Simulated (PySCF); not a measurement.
Compound: [RuCp(CO)3]+, C8H5O3Ru (charge +1 and singlet state).
Bonds: Ru1–C2, Ru1–C3, Ru1–C4, Ru1–C5, Ru1–C6, Ru1–C12, Ru1–C14, Ru1–C16, C2–C3, C2–C6, C3–C4, C4–C5, C5–C6, C12–O13, C14–O15, C16–O17. Hydrogens: H7 on C2; H8 on C3; H9 on C4; H10 on C5; H11 on C6.

Method used: PBE0-D3(BJ)/def2-SVP geometry optimisation, gas phase, def2 core potentials past Kr in PySCF.

Task: How far are the bound atoms from Ru1?

Result: 8 atoms: C14 1.911 Å, C16 1.913 Å, C12 1.915 Å, C2 2.230 Å, C4 2.235 Å, C5 2.238 Å, C6 2.242 Å, C3 2.243 Å. The nearest atom not counted as bound is H8, at 2.99 Å (others tie with it).

Task: List the angles at Ru1, the widest 15.

Result: 
```tsv
angle	degrees	distance of the outer atoms (Å)
C2–Ru1–C12	156.9	4.06
C4–Ru1–C16	153.2	4.04
C5–Ru1–C14	150.4	4.01
C6–Ru1–C14	142.5	3.93
C3–Ru1–C16	137.9	3.88
C3–Ru1–C12	129.4	3.76
C6–Ru1–C12	125.3	3.70
C5–Ru1–C16	116.7	3.54
C4–Ru1–C14	113.0	3.46
C2–Ru1–C14	105.6	3.30
C2–Ru1–C16	102.1	3.23
C4–Ru1–C12	97.0	3.11
C5–Ru1–C12	95.1	3.07
C12–Ru1–C16	92.4	2.76
C6–Ru1–C16	92.0	3.00
```

Task: Describe the arrangement about Ru1 in numbers.

Result: Angles from 36.9° to 156.9°. Some of the bound atoms are bonded to each other. The Ru–C distances aren't all alike: 1.911 to 2.243 Å.

Task: What are the other bond lengths?

Result: C2–C3, C2–C6 1.432 Å; C3–C4, C5–C6 1.420 Å; C4–C5 1.439 Å; C12–O13, C14–O15, C16–O17 1.132 Å. (A selection.)

Task: Give some angles away from the centre.

Result: Ru1–C2–C3 71.9°, C3–C2–C6 107.4°, C2–C3–C4 108.6°, Ru1–C12–O13 177.5°.

Point group: near Cs, missed by 0.21 Å at most; the miss may be what the optimiser left on a soft mode. Charge +1, singlet. Whether it is a minimum is left open (no frequencies).

The run took 19 min on one thread of an AMD EPYC, no GPU, shared host with 64 logical CPUs at a one-minute load of 60, and the process peaked at 1.1 GiB of memory. These figures are those of the optimisation.
